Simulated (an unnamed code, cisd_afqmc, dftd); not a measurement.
Species: BO, charge 0, doublet. BO (SMILES [B]=O, doublet).
B3LYP-D3(BJ)/def2-TZVP minimum from the unnamed code:
```xyz
2

B      0.0000     0.0000    -0.7398
O      0.0000     0.0000     0.4623
```
Charge 0, spin multiplicity 2.

Quantity: enthalpy of formation at 298 K (by atomisation, with harmonic B3LYP-D3(BJ) thermal terms and the atoms' measured values of the G2/97 table; no spin-orbit terms), in kJ/mol. Radicals and triplets start from unrestricted determinants; spin-orbit coupling is neglected. Cores are frozen in correlated methods. Rows without X2C or -DK are non-relativistic. AFQMC is phaseless with a CISD trial state; ± is one standard error, without the phaseless bias. Outlying blocks are dropped, and bars are widened where a walk drifts. Over all cases where full CI ran beside it in this data, AFQMC minus full CI had a median of +0.1 mEh and passed +0.4 mEh in a tenth of the cases. CBS(X,Y): correlation extrapolated as X^-3, Hartree-Fock from the larger set (Q,5: extrapolated as (X+1)exp(-9√X)). A bracket is a step between two methods taken in the basis named. The functionals are non-relativistic, so their misses hold any scalar relativity. Double hybrids freeze cores in their MP2 part. '+ core + X2C': CCSD(T) terms for core correlation (cc-pwCVTZ) and scalar relativity (cc-pVTZ-DK). For partners of very few electrons the exact lower level stands in for a higher one. The UHF reference of BO ([B]=O, doublet) is spin-contaminated (<S^2> up to 0.05 over the pure value in the sets run).

```
level                                                                                                               program  enthalpy of formation at 298 K (kJ/mol)  difference against the last row
------------------------------------------------------------------------------------------------------  -------------------  ---------------------------------------  -------------------------------
HF/cc-pVDZ                                                                                                          unnamed                                    294.1                            279.9
wB97M-V/def2-TZVPD                                                                                                  unnamed                                     21.4                              7.2
B2PLYP-D4/def2-TZVPD                                                                                        unnamed + dftd4                                     12.0                             -2.2
MP2/CBS(cc-pVQZ,cc-pV5Z)                                                                                            unnamed                                    -47.1                            -61.3
CCSD/cc-pVTZ                                                                                                        unnamed                                     75.8                             61.6
CCSD/cc-pVQZ                                                                                                        unnamed                                     59.0                             44.8
CCSD(T)/cc-pVDZ                                                                                                     unnamed                                     93.5                             79.3
CCSDT(Q)/cc-pVDZ                                                                                                    unnamed                                     89.5                             75.3
CCSD(T)/CBS(cc-pVQZ,cc-pV5Z) + [AFQMC/CISD - CCSD(T)]/cc-pVDZ + core + X2C                             unnamed + cisd_afqmc                               12.0 ± 1.4                             -2.2
CCSD(T)/CBS(cc-pVQZ,cc-pV5Z) + [CCSDT(Q) - CCSD(T)]/cc-pVQZ + [CCSDTQ - CCSDT(Q)]/cc-pVDZ + core + X2C              unnamed                                     14.2                              0.0
```
